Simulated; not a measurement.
All-electron atom: the silicon ion Si8+ in [He] 2p2 3d2 (not the ground configuration).

Calculated with a radial shooting solver on a logarithmic mesh with Libxc functionals: Dirac Kohn-Sham, LDA (Slater exchange, Perdew-Wang correlation), spin-unpolarised, spherical densities, finite nucleus; open shells are shared between the two j in proportion to 2j + 1; Fermi nuclear charge, rms radius 3.1224 fm.

Energy parts (Ry):
total: -463.96244
kinetic: 465.36678
electron-nucleus: -993.80017
Hartree: 86.67105
exchange-correlation: -22.20009

Orbitals (lengths in bohr, moments of r in powers of bohr; r(90%) holds 90 % of the orbital's charge):
orbital      occ.  eigenvalue (Ry)  r(90%)
1s1/2           2        -156.5753   0.198
2p1/2    0.666667        -26.59386   0.694
2p3/2     1.33333        -26.51822   0.696
3d3/2         0.8         -9.11478    1.61
3d5/2         1.2         -9.11087    1.61

The highest occupied level is 3d5/2 at -123.96 eV. The electron density at the nucleus is 1774 e/bohr^3. The density falls to 0.001 e/bohr^3 at r = 2.29 bohr. Summed over all electrons, <r^2> = 3.039 bohr^2, which gives a Langevin (diamagnetic) susceptibility term of -2.41 x 10^-6 cm^3/mol.

Time and hardware: the calculation behind this needed 0.07 s of wall time on one thread (processor not recorded).
